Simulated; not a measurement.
Values are calculated unless marked as measured or tabulated.
Species: No LVI. Configuration: [Kr] 4d10 4f1. Code: a radial shooting solver on a logarithmic mesh with Libxc functionals. Model: Dirac Kohn-Sham, PBE, spin-unpolarised, spherical densities, finite nucleus; open shells fill j = l - 1/2 first; Fermi nuclear charge, rms radius 5.9 fm (estimated from 0.836 A^(1/3) + 0.57 fm).

Spin-orbit splittings of the eigenvalues, e(l+1/2) - e(l-1/2), with zeta = 2 splitting/(2l+1) and mean radii in bohr:

2p: occ. 6; splitting (eV) 6487; zeta (eV) 4325; <r> j=l-1/2 0.03804; <r> j=l+1/2 0.04973
3p: occ. 6; splitting (eV) 1560; zeta (eV) 1040; <r> j=l-1/2 0.1161; <r> j=l+1/2 0.1363
3d: occ. 10; splitting (eV) 295.8; zeta (eV) 118.3; <r> j=l-1/2 0.1168; <r> j=l+1/2 0.1225
4p: occ. 6; splitting (eV) 496.4; zeta (eV) 330.9; <r> j=l-1/2 0.2510; <r> j=l+1/2 0.2825
4d: occ. 10; splitting (eV) 93.90; zeta (eV) 37.56; <r> j=l-1/2 0.2704; <r> j=l+1/2 0.2787
4f: occ. 1; splitting (eV) 29.72; zeta (eV) 8.492; <r> j=l-1/2 0.2512; <r> j=l+1/2 0.2549

The calculation behind this needed 0.12 s of wall time on one thread (processor not recorded).
